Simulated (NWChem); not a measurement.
System: CHCl2NOSi; SMILES N1=CO[Si]1(Cl)Cl

Excerpt of the output:

```
             Northwest Computational Chemistry Package (NWChem) 7.3.0
             --------------------------------------------------------

                             Geometry "geometry" -> ""
                             -------------------------

 Output coordinates in angstroms (scale by  1.889725989 to convert to a.u.)

  No.       Tag          Charge          X              Y              Z
 ---- ---------------- ---------- -------------- -------------- --------------
    1 Cl                  17.0000    -0.01879300     1.12290100     1.67548000
    2 Si                  14.0000    -0.07668700    -0.04492500     0.00000000
    3 Cl                  17.0000    -0.01879300     1.12290100    -1.67548000
    4 N                    7.0000    -1.12689500    -1.48369700     0.00000000
    5 C                    6.0000     0.01330900    -2.10723300     0.00000000
    6 O                    8.0000     1.14849000    -1.31444600     0.00000000
    7 H                    1.0000     0.18317100    -3.20347800     0.00000000

 Effective nuclear repulsion energy (a.u.)     427.5857250551

                                 NWChem DFT Module
                                 -----------------

 Summary of "ao basis" -> "ao basis" (spherical)
 ------------------------------------------------------------------------------
       Tag                 Description            Shells   Functions and Types
 ---------------- ------------------------------  ------  ---------------------
 Cl                          6-31g*                  8       18   4s3p1d
 Si                          6-31g*                  8       18   4s3p1d
 N                           6-31g*                  6       14   3s2p1d
 C                           6-31g*                  6       14   3s2p1d
 O                           6-31g*                  6       14   3s2p1d
 H                           6-31g*                  2        2   2s

 in cosmo_initialize ...
 calling solv_data for solv:h2o

 solvent parameters
 solvname_short: h2o
 solvname_long:  water
 dielec:       78.4000
 dielecinf:     1.7769
 aqueous SMD model solvent descriptors
 dielec:       78.4000
 sola:          0.8200

          ---------------
          -cosmo- solvent
          ---------------
 Cosmo: York-Karplus, doi: 10.1021/jp992097l
 dielectric constant -eps-     =  78.40
 screen = (eps-1)/(eps    )    =   0.98724
 surface charge correction     = lagrangian

   van der Waals surface
 --------------------------

 ---------- ATOMIC COORDINATES (A.U.) ------------ VDWR(ANG.) --
     1   -0.03551362    2.12197520    3.16619810     2.380
     2   -0.14491742   -0.08489594    0.00000000     2.470
     3   -0.03551362    2.12197520   -3.16619810     2.380
     4   -2.12952277   -2.80378078    0.00000000     1.890
     5    0.02515036   -3.98209296    0.00000000     1.850
     6    2.17033140   -2.48394277    0.00000000     1.520
     7    0.34614300   -6.05369563    0.00000000     1.200
 number of segments per atom =        128
 number of   points per atom =        128
 atom (   nspa,  nppa )
 ----------------------
    1 (     94,     0 )       0
    2 (     34,     0 )       0
    3 (     94,     0 )       0
    4 (     60,     0 )       0
    5 (     50,     0 )       0
    6 (     42,     0 )       0
    7 (     54,     0 )       0
 number of -cosmo- surface points =      428
 molecular surface =    157.961 angstrom**2
 molecular volume  =    151.507 angstrom**3
 -lineq- algorithm             =   0
 -bem- low  level              =   3
 -bem- from -octahedral-
 gaussian surface charge width =   4.50000
 degree of switching           =   1.00000
 switching function tolerance  =   0.00010
 atomic radii =
 --------------
    1 17.000  2.380
    2 14.000  2.470
    3 17.000  2.380
    4  7.000  1.890
    5  6.000  1.850
    6  8.000  1.520
    7  1.000  1.200
 ...... end of -cosmo- initialization ......

 nat:                     7
 ixmem:                  2814
 calling mnsol_interface()
 G(SMD-CDS) energy (kcal/mol)  =     1.642
 SMD-CDS SASA (angstrom**2)    =   151.792

[...]

                                COSMO-SMD solvation results
                                ---------------------------

             internal energy in gas <Psi(g)|H|Psi(g)> =     -1378.663944977795
         internal energy in solvent <Psi(s)|H|Psi(s)> =     -1378.662791852699
                               delta internal energy  =         0.001153125095 (    0.72 kcal/mol)
   total free energy in solvent <Psi(s)|H+V/2|Psi(s)> =     -1378.672657509498
 polarization energy contribution <Psi(s)|V/2|Psi(s)> =        -0.009865656799 (   -6.19 kcal/mol)
    total free energy in solvent including G(SMD-CDS) =     -1378.670040644567
                       G(SMD-CDS) energy contribution =         0.002616864932 (    1.64 kcal/mol)
     1 M fixed-concentration free energy of solvation =        -0.006095666772 (   -3.83 kcal/mol)

                       DFT Final Molecular Orbital Analysis
                       ------------------------------------

 Vector   33  Occ=2.000000D+00  E=-3.484736D-01
              MO Center=  3.1D-04,  1.0D+00, -5.3D-08, r^2= 4.1D+00
   Bfn.  Coefficient  Atom+Function         Bfn.  Coefficient  Atom+Function
  ----- ------------  ---------------      ----- ------------  ---------------
     8      0.380376  1 Cl py                44     -0.380376  3 Cl py
     9     -0.366573  1 Cl pz                45     -0.366573  3 Cl pz
    13     -0.194173  1 Cl pz                49     -0.194173  3 Cl pz
    12      0.192894  1 Cl py                48     -0.192894  3 Cl py
     4     -0.147806  1 Cl py                40      0.147806  3 Cl py

 Vector   34  Occ=2.000000D+00  E=-3.069497D-01
              MO Center= -6.6D-01, -1.4D+00,  2.8D-09, r^2= 2.4D+00
   Bfn.  Coefficient  Atom+Function         Bfn.  Coefficient  Atom+Function
  ----- ------------  ---------------      ----- ------------  ---------------
    57      0.397116  4 N  px                85      0.312972  6 O  px
    58      0.276274  4 N  py                61      0.269905  4 N  px
    89      0.242919  6 O  px                60     -0.208920  4 N  s
    25     -0.171009  2 Si px                62      0.170380  4 N  py
    24      0.154530  2 Si s                 26     -0.143926  2 Si py

 Vector   35  Occ=2.000000D+00  E=-3.035882D-01
              MO Center= -8.3D-02, -1.3D+00,  8.6D-09, r^2= 2.4D+00
   Bfn.  Coefficient  Atom+Function         Bfn.  Coefficient  Atom+Function
  ----- ------------  ---------------      ----- ------------  ---------------
    87     -0.425424  6 O  pz                59      0.416589  4 N  pz
    91     -0.340480  6 O  pz                63      0.322544  4 N  pz
    73      0.189257  5 C  pz                 7      0.131432  1 Cl px
    43     -0.131432  3 Cl px                77      0.102903  5 C  pz
    11      0.057222  1 Cl px                47     -0.057222  3 Cl px

 Vector   36  Occ=0.000000D+00  E=-3.459781D-02
              MO Center= -2.1D-01, -1.6D+00,  2.1D-08, r^2= 2.5D+00
   Bfn.  Coefficient  Atom+Function         Bfn.  Coefficient  Atom+Function
  ----- ------------  ---------------      ----- ------------  ---------------
    77      0.586180  5 C  pz                73      0.533445  5 C  pz
    31     -0.460110  2 Si pz                63     -0.345589  4 N  pz
    59     -0.303717  4 N  pz                27     -0.267899  2 Si pz
    10      0.228717  1 Cl s                 46     -0.228717  3 Cl s
    87     -0.168478  6 O  pz                91     -0.159657  6 O  pz

 Vector   37  Occ=0.000000D+00  E=-2.904551D-02
              MO Center= -2.2D-01,  4.8D-01, -1.6D-08, r^2= 4.0D+00
   Bfn.  Coefficient  Atom+Function         Bfn.  Coefficient  Atom+Function
  ----- ------------  ---------------      ----- ------------  ---------------
    28      1.110314  2 Si s                 24      0.604043  2 Si s
    10     -0.458153  1 Cl s                 46     -0.458153  3 Cl s
    13      0.446208  1 Cl pz                49     -0.446208  3 Cl pz
    30      0.408414  2 Si py                26      0.378862  2 Si py
     9      0.306220  1 Cl pz                45     -0.306220  3 Cl pz

 Vector   38  Occ=0.000000D+00  E= 1.064335D-03
              MO Center=  1.2D-01,  1.5D-01, -5.9D-10, r^2= 3.5D+00
   Bfn.  Coefficient  Atom+Function         Bfn.  Coefficient  Atom+Function
  ----- ------------  ---------------      ----- ------------  ---------------
    29      0.785734  2 Si px                25      0.618081  2 Si px
    88     -0.506649  6 O  s                 60      0.441304  4 N  s
    11     -0.228778  1 Cl px                47     -0.228778  3 Cl px
     7     -0.222447  1 Cl px                43     -0.222447  3 Cl px
    28      0.215113  2 Si s                 21     -0.192808  2 Si px

     Multipole analysis of the density
     ---------------------------------

     L   x y z        total         alpha         beta         nuclear
     -   - - -        -----         -----         ----         -------
     0   0 0 0     -0.000000    -35.000000    -35.000000     70.000000

     1   1 0 0      0.336465      0.309867      0.309867     -0.283270
     1   0 1 0     -0.364128     -0.939240     -0.939240      1.514353
     1   0 0 1     -0.000000     -0.000000     -0.000000      0.000000

     2   2 0 0    -44.141620    -57.014452    -57.014452     69.887284
     2   1 1 0     -1.856140      2.281502      2.281502     -6.419144
     2   1 0 1      0.000000      0.000000      0.000000      0.000000
     2   0 2 0    -35.455136   -212.414107   -212.414107    389.373077
     2   0 1 1     -0.000000     -0.000000     -0.000000      0.000000
     2   0 0 2    -40.670773   -190.757163   -190.757163    340.843554
```

Level: B3LYP/6-31G* (spherical d), SMD on the gas-phase geometry. Structure relaxed at the PBE-D3(BJ)/def2-SVP level. Solvent: water.

Q: Reconstruct the input file.

A: This is not unique; one that fits is the input that was run:
```
start job
memory heap 200 mb stack 900 mb global 1100 mb
geometry units angstroms noautosym nocenter noautoz
  Cl    -0.018793     1.122901     1.675480
  Si    -0.076687    -0.044925     0.000000
  Cl    -0.018793     1.122901    -1.675480
  N     -1.126895    -1.483697     0.000000
  C      0.013309    -2.107233     0.000000
  O      1.148490    -1.314446     0.000000
  H      0.183171    -3.203478     0.000000
end
basis spherical
  * library 6-31g*
end
dft
  xc b3lyp
  iterations 150
end
cosmo
  do_cosmo_smd true
  solvent water
end
task dft energy
```
